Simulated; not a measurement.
Gas-phase electronic energies from the program, PBE0-D4/def2-TZVP geometries. CCSD(T)/CBS is the MP2 limit (def2-TZVPP, def2-QZVPP) plus CCSD(T) − MP2 in def2-TZVPP, frozen cores. This one scheme is used for every species. Functionals use def2-TZVPP. Each species was taken in one conformer, which may not be the lowest.

Consider the formal hydrolysis of the Si–Cl bond: `CO[Si](N)([SiH3])Cl` + H₂O → `CO[Si](N)(O)[SiH3]` + HCl.

```tsv
level	ΔE (kJ/mol)
r2SCAN	2.0
PBE0	6.1
HF/def2-QZVPP	-4.2
HF/CBS(def2)	-4.3
```

(1) What does CCSD(T)/CBS give? (Estimate.)

Largest T1 diagnostic among the species: 0.012.

## Answers

(1) The calculation gave: +5.2 kJ/mol. The listed levels differ from it by -3.2, 0.9, -9.4, -9.5 kJ/mol.

The D4 term adds +3.8 kJ/mol with B3LYP and +2.0 kJ/mol with PBE0; it sums over pairs of atoms, weighted by their polarisabilities, and B3LYP, whose exchange is more repulsive, gets the larger term.

B3LYP here is the variant with VWN-RPA as its local correlation; programs differ in this.

CCSD(T)/CBS has its own doubt, a few kJ/mol and more with outer-core shells, so smaller differences from it don't rank the levels.

Wall-clock times of runs on species here: PBE0-D4/def2-TZVP relaxation (4 runs), 0.65 to 68 s each. They ran on 2 threads of AMD EPYC 7R13 (where recorded), plus one NVIDIA H100 GPU for 2 of the runs. Some shared hosts and GPUs; development build.
